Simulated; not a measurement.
Ionisation ladder of dubnium, from Db to Db13+. Each ion is in the ground configuration listed by NIST, and IE = E(next ion) - E(this ion). All-electron calculation, scalar-relativistic Kohn-Sham, r2SCAN, spin-polarised, spherical densities, finite nucleus; open shells are filled with parallel spins first (spin-orbit coupling, left out, can overturn this in heavy ions); meta-GGA in the generalised Kohn-Sham scheme; Fermi nuclear charge, rms radius 5.96 fm (estimated from 0.836 A^(1/3) + 0.57 fm). Program: a radial shooting solver on a logarithmic mesh with Libxc functionals.

| species | configuration | E (hartree) | IE, Delta-SCF (eV) | IE, NIST (eV) | kind | error (eV) |
|---|---|---|---|---|---|---|
| Db | [Rn] 5f14 6d3 7s2 | -39453.1634 | 7.342 | 6.8 | theory | +0.542 |
| Db+ | [Rn] 5f14 6d2 7s2 | -39452.8935 | 15.619 | 14 | theory | +1.619 |
| Db2+ | [Rn] 5f14 6d2 7s1 | -39452.3195 | 25.151 | 23 | theory | +2.051 |
| Db3+ | [Rn] 5f14 6d2 | -39451.3952 | 33.019 | 33 | theory | +0.019 |
| Db4+ | [Rn] 5f14 6d1 | -39450.1818 | 43.558 | 43 | theory | +0.558 |
| Db5+ | [Rn] 5f14 | -39448.5811 | 87.289 | 86 | theory | +1.289 |
| Db6+ | [Rn] 5f13 | -39445.3733 | 107.88 | 99 | theory | +9.0 |
| Db7+ | [Rn] 5f12 | -39441.4089 | 129.36 | 126 | theory | +3.4 |
| Db8+ | [Rn] 5f11 | -39436.6550 | 151.66 | 145 | theory | +6.6 |
| Db9+ | [Rn] 5f10 | -39431.0815 | 174.72 | 172 | theory | +2.7 |
| Db10+ | [Rn] 5f9 | -39424.6607 | 198.47 | 196 | theory | +2.5 |
| Db11+ | [Rn] 5f8 | -39417.3670 | 222.88 | 221 | theory | +2.0 |
| Db12+ | [Rn] 5f7 | -39409.1763 | 257.01 | 254 | theory | +3.0 |
| Db13+ | [Rn] 5f6 | -39399.7314 | 283.34 | 274 | theory | +9.3 |

Reference values: NIST Atomic Spectra Database (exp. = measured, semi-emp. = semi-empirical, theory = theoretical value adopted there). Errors are taken from the NIST values before rounding. The ionisation energy per charge of the ion left behind rises most, in proportion, at Db5+ ([Rn] 5f14), from 8.712 to 14.548 eV. Open shells are spherical and high-spin; term and fine-structure splittings are not resolved. Spin-orbit splitting is averaged out at the scalar-relativistic level.

Run times: 15 timed runs behind this took 0.23 to 0.31 s of wall time each (median 0.26 s), on one thread (processor not recorded).
